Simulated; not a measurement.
Reactions of C2H5NTe, SMILES `C=NC[TeH]`.

Isolated molecules relaxed with PBE0-D4/def2-TZVP; ΔE leaves out vibrations. CCSD(T)/CBS adds triple-zeta CCSD(T) − MP2 to the extrapolated MP2 energy (def2 sets, frozen cores). This one scheme is used for every species, atoms too. DFT in def2-TZVPP. Open shells (•) are unrestricted, without spin–orbit coupling. Spin–orbit coupling would lower the free atoms: a little for C; strongly for Te. def2 core potentials past Kr. Bonds to Ge, Te are less sure, by a few kJ/mol each and by 10 to 20 or more in all where they break to atoms, as the def2 sets lack core-valence functions. Scalar relativity is left out up to krypton. One conformer a species, not always the lowest.

| reaction | ωB97M-V (kJ/mol) | PBE0-D4 (kJ/mol) | CCSD(T)/CBS(def2) (kJ/mol) |
| --- | --- | --- | --- |
| `C=NC[TeH]` + `F[SiH3]` → `F[SiH2][TeH]` + `C=NC` | -96 | -97 | -90 |
| `C=NC[TeH]` + `C#CF` → `FC#C[TeH]` + `C=NC` | -8 | -5 | -3 |
| `C=NC[TeH]` + H₂ → `C=NC` + H₂Te | -57 | -51 | -47 |
| `C=NC[TeH]` + PH₃ → `P[TeH]` + `C=NC` | -64 | -65 | -61 |
| `C=NC[TeH]` + propene → `C=CC[TeH]` + `C=NC` | 3 | 6 | 3 |
| `C=NC[TeH]` + H₂O → `OC[TeH]` + `C=N` | 38 | 44 | 47 |
| `C=NC[TeH]` + `[OH][GeH3]` → `[GeH3][O]C[TeH]` + `C=N` | 41 | 48 | 44 |
| `C=NC[TeH]` + `C[SiH3]` → `C=NC[SiH2]C` + H₂Te | -32 | -26 | -22 |
| `C=NC[TeH]` → 2 C• + 5 H• + N• + Te• | 3146 | 3169 | 3157 |
| `C=NC[TeH]` + trifluoromethane → `FC(F)(F)[TeH]` + `C=NC` | 25 | 34 | 35 |

Largest T1 diagnostic: 0.013, for `C#CF`.

Wall times of runs on species here (2 to 14 atoms): PBE0-D4/def2-TZVPP single point (21 runs), 0.05 to 6.5 s each; wB97M-V/def2-TZVPP single point (21 runs), 0.15 to 11 s each; PBE0-D4/def2-TZVP relaxation (21 runs), 0.15 to 34 s each; PBE0-D4/def2-TZVP vibrational analysis (19 runs), 0.15 s to 2.8 min each. They ran on 2 to 4 threads of various AMD EPYC, Arm Neoverse and Intel Xeon processors (where recorded). Some hosts were shared, and the program was a development build.
